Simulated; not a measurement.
Results of a calculation; reference values are marked as such.
Species: the fermium ion Fm3+. Configuration: [Hg] 5f11 6p4 6d2 (not the ground configuration). Code: a radial shooting solver on a logarithmic mesh with Libxc functionals. Model: scalar-relativistic Kohn-Sham, exchange-only B88, spin-polarised, spherical densities, point nucleus; open shells are filled with parallel spins first (spin-orbit coupling, left out, can overturn this in heavy ions).

Normalised radial functions P(r) = r R(r), r in bohr:

r	6s up	5f down
0.000687	0.0746	0.0000
0.0009385	0.0892	0.0000
0.001282	0.1053	0.0000
0.001752	0.1219	0.0000
0.002393	0.1375	0.0000
0.003269	0.1489	0.0000
0.004466	0.1515	0.0000
0.006102	0.1387	0.0000
0.008336	0.1028	0.0001
0.01139	0.0379	0.0004
0.01543	-0.0520	0.0011
0.02108	-0.1531	0.0033
0.02881	-0.2192	0.0092
0.03935	-0.1866	0.0246
0.05376	-0.0170	0.0606
0.07345	0.2191	0.1355
0.1003	0.3042	0.2654
0.1371	0.0475	0.4361
0.1873	-0.3558	0.5612
0.2558	-0.3339	0.4844
0.3495	0.2582	0.0966
0.4775	0.6115	-0.4940
0.6523	0.0383	-0.9637
0.8912	-0.8480	-1.0540
1.218	-1.0787	-0.8192
1.663	-0.6714	-0.4850
2.272	-0.2304	-0.2201
3.104	-0.0405	-0.0727
4.241	-0.0031	-0.0156
5.794	-0.0001	-0.0018
7.915	0.0000	-0.0001

6s up: eigenvalue -94.838 eV, 5 radial nodes at r = 0.0131, 0.0550, 0.142, 0.310, 0.661 bohr, <r> = 1.23 bohr, 90 % of the charge inside 1.74 bohr. 5f down: eigenvalue -36.727 eV, 1 radial node at r = 0.369 bohr, <r> = 1.03 bohr, 90 % of the charge inside 1.63 bohr.

Cost: the calculation behind this needed 0.38 s of wall time on one thread of AMD EPYC 7R43. The host was shared with other jobs, which can slow a run.
